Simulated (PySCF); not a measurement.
Cu(NCMe)Me, C3H6CuN (singlet state).
Cartesian coordinates in Å at the PBE0-D3(BJ)/def2-SVP level; atoms count from 1:
```
atom  x, y, z in Å
Cu1    0.019   -0.001   -1.369
N2     0.021   -0.002    0.510
C3     0.013   -0.006    1.665
C4     0.001   -0.012    3.112
H5    -0.555    0.859    3.487
H6     1.030    0.026    3.498
H7    -0.485   -0.928    3.480
C8     0.014   -0.004   -3.280
H9    -1.012   -0.017   -3.689
H10    0.535   -0.889   -3.689
H11    0.517    0.887   -3.695
```

The computed photoelectron lines, unassigned: C 1s: 288.07 (area 1), 292.69 (area 1), 293.17 (area 1) eV; N 1s: 406.17 eV; Cu 2p3/2: 937.08 eV.

The calculation used delta-SCF UKS SCAN, pcX-2 on the ionised atom (unc-x2c-TZVPall on a metal), pcseg-1 elsewhere, spin-free X2C (PySCF). Geometry: PBE0-D3(BJ)/def2-SVP; no solvent, vibrations or thermal averaging. Metal 2p energies of this one-determinant scheme are less reliable than its 1s energies.

(1) Assign the C 1s lines to atoms.

Results:

(1) 288.07 eV: C8 (carbon bonded to Cu and 3 H); 292.69 eV: C3 (carbon bonded to C and N); 293.17 eV: C4 (carbon bonded to C and 3 H). Lowest listed C 1s: C8, bonded to 3 H and Cu. Highest, 5.10 eV above it: C4, bonded to C and 3 H.

Bonded neighbours of each site: Cu1: N and C; N2: C and Cu; C3: N and C; C4: C and 3 H; C8: 3 H and Cu.

Q: Express the binding energy of C 1s of C3 in atomic units and per mole.

A: 292.69 eV = 10.7562 Eh = 28240 kJ/mol.

The unrestricted hole states depart most from a pure doublet (⟨S²⟩ = 0.75; over 0.85 named) for N 1s of N2 (atom 2) (0.89) and C 1s of C3 (0.94), which makes these values less certain. For 2p shells one spin-free hole was relaxed; a mean-field spin–orbit operator and the ground-state splitting of the three 2p orbitals were then diagonalised within the shell. The shell's mean is (2 × 2p3/2 + 2p1/2)/3, and the degeneracies 2j + 1 give areas of 2:1. 2p1/2 minus 2p3/2 (ligand field included): Cu 20.65 eV. Satellites of the metal's 2p lines aren't described.

The PySCF run behind this (11 atoms in its input) needed 49 s of wall time on one thread of Arm Neoverse V2, with a peak memory of 0.52 GiB. The host was shared, so the time is rough.
